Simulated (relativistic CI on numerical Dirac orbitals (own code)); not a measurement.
# Cn VII: q coefficients and field-shift factors

These numbers are calculated, not measured: Dirac-Coulomb-Breit CI, orbitals from a KLI potential per configuration, derivatives by finite differences, unscaled Slater integrals, QED left out (own radial code, finite nucleus).

CI space (outside the closed core [Rn] 5f14): 6d5 7s, 6d6, 6d4 7s2, 6d5 7p, 6d5 7d, 6d3 7s2 7p. Levels of other configurations are missing.

With x = (α/α₀)² − 1 an excitation energy changes as ω = ω₀ + qx; K = 2q/ω₀ is the relative enhancement. Terms are leading LS components, so labels can repeat. The field-shift factor is F = δν/δ⟨r²⟩ for the transition from the lowest level.

Lowest level 6d6 5D_4.

| Level | ω₀ (cm⁻¹) | q (cm⁻¹) | F (GHz/fm²) |
| --- | --- | --- | --- |
| 6d6 3P_2 | 6264.9 | -8538 | 57.3 |
| 6d6 3P_0 | 16656.5 | -14700 | 160 |
| 6d6 5D_3 | 21209.2 | 8145 | 136 |
| 6d6 5D_1 | 24960.5 | 8918 | 135 |
| 6d6 5D_4 | 26967.0 | 12840 | 70.8 |
| 6d6 3G_5 | 35525.0 | 16920 | 56.8 |
| 6d6 3F_3 | 36671.5 | -98320 | 824 |
| 6d6 3H_6 | 37398.5 | 24100 | 5.21 |
| 6d6 3F_2 | 39905.7 | 7737 | 126 |
| 6d5 7s 7S_3 | 42037.1 | -136000 | 1160 |
| 6d6 3D_2 | 44919.6 | -30260 | 433 |
| 6d6 3D_1 | 48336.3 | -7718 | 283 |
| 6d6 3P_0 | 50806.7 | -8169 | 239 |
| 6d6 3G_4 | 52070.2 | 8401 | 161 |
| 6d6 3P_2 | 52767.6 | -10510 | 385 |
| 6d6 5D_0 | 52903.5 | 12680 | 245 |
| 6d6 3F_3 | 54070.7 | -27170 | 404 |
| 6d6 3H_4 | 60583.8 | 28730 | 169 |
| 6d6 1F_3 | 62411.7 | 7932 | 278 |
| 6d6 3D_2 | 63822.0 | -159200 | 1230 |
| 6d6 3H_5 | 64825.8 | 32280 | 154 |
| 6d6 3G_3 | 66232.9 | -11010 | 335 |
| 6d5 7s 7S_3 | 67998.4 | -183500 | 1570 |

At this charge configurations can still be misplaced by up to about 7 % of their energy. Terms inside the open d or f shell come out 10 to 20 % too wide with unscaled integrals. Levels and lines within the n = 5 or 6 shells can be off by up to 10 % or somewhat more, and those that change n by about 2 %, since core polarisation is missing.

Task: Which transition from the lowest level has the largest |K|?

Result: 6d5 7s 7S_3 at 42037.1 cm⁻¹, K = -6.47.
